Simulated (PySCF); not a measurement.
# Heteronuclear NMR

Geometry (Å), atoms numbered from 1 in this order:
```xyz
20

C    -3.0694   -0.0102   -0.0061
C    -1.6371    0.5364    0.0295
C    -1.2171    0.7565    1.4568
O    -0.2751    0.2332    1.9746
O    -0.7874   -0.3154   -0.6577
Si    0.7166   -0.8217   -0.3230
P     1.1902   -1.6328   -2.3488
O     1.7024    0.4369   -0.0728
Si    3.0950    1.1316    0.3758
H    -3.7572    0.6876    0.4631
H    -3.1099   -0.9650    0.5124
H    -3.3630   -0.1651   -1.0402
H    -1.6147    1.5239   -0.4616
H    -1.8748    1.4542    2.0074
H     0.8489   -1.7634    0.7814
H     2.3579   -2.2533   -1.9459
H     0.4507   -2.7908   -2.2024
H     3.0023    2.4759   -0.1908
H     4.1981    0.3554   -0.1906
H     3.1385    1.1370    1.8359
```

Non-relativistic Hamiltonian, rapidly exchanging positions averaged, single conformer, no solvent model. GIAO PBE0/pcSseg-1 shieldings; structure optimised with GFN2-xTB; PySCF.

Problem. What are the ³¹P shifts?

Solution. 
```csv
atoms,environment,σ (ppm),δ (ppm)
P7,"phosphorus bonded to Si, 2 H",603.2,-229.6
```

Shieldings were converted by a linear fit to measured shifts: ³¹P: δ = 270.09 − 0.828σ (rms 18.1 ppm, 64 shifts vs H3PO4, solution or neat liquid). Occasional misses reach two or three times the rms, and more in compound classes unlike the fitted ones.

On a 300 MHz spectrometer ³¹P resonates near 121.4 MHz, so 1 ppm is 121.4 Hz.

Problem. What are the ²⁹Si shifts?

Solution. 
```
atoms                  environment  σ (ppm)  δ (ppm)
  Si6  silicon bonded to 2 O, P, H    375.6    -28.8
  Si9     silicon bonded to O, 3 H    394.5    -44.3
```

Shieldings were converted by a linear fit to measured shifts: ²⁹Si (scatter 8.9 ppm rms, 25.8 ppm with the 6 outliers that the fit left out vs TMS, solution or neat liquid). Occasional misses reach two or three times the rms, and more in compound classes unlike the fitted ones.

On a 500 MHz spectrometer ²⁹Si resonates near 99.3 MHz, so 1 ppm is 99.3 Hz.

Problem. Where does ¹⁷O resonate?

Solution. 
```
atoms             environment  σ (ppm)  δ (ppm)
   O4         aldehyde oxygen   -313.1    551.9
   O5  oxygen bonded to C, Si    257.2     32.5
   O8   oxygen bonded to 2 Si    283.7      8.3
```

Shieldings were converted by a linear fit to measured shifts: ¹⁷O (scatter 10.7 ppm rms, 12.2 ppm with the 3 outliers that the fit left out vs liquid water, solution or neat liquid). Occasional misses reach two or three times the rms, and more in compound classes unlike the fitted ones.

On a 300 MHz spectrometer ¹⁷O resonates near 40.7 MHz, so 1 ppm is 40.7 Hz.

The PBE0/pcSseg-1 NMR shielding run behind this (20 atoms in its input) took 3.1 min of wall time on one thread of Intel Xeon at 2.5 GHz, with a peak memory of 1.1 GiB. The host was shared with other jobs, which can slow a run.
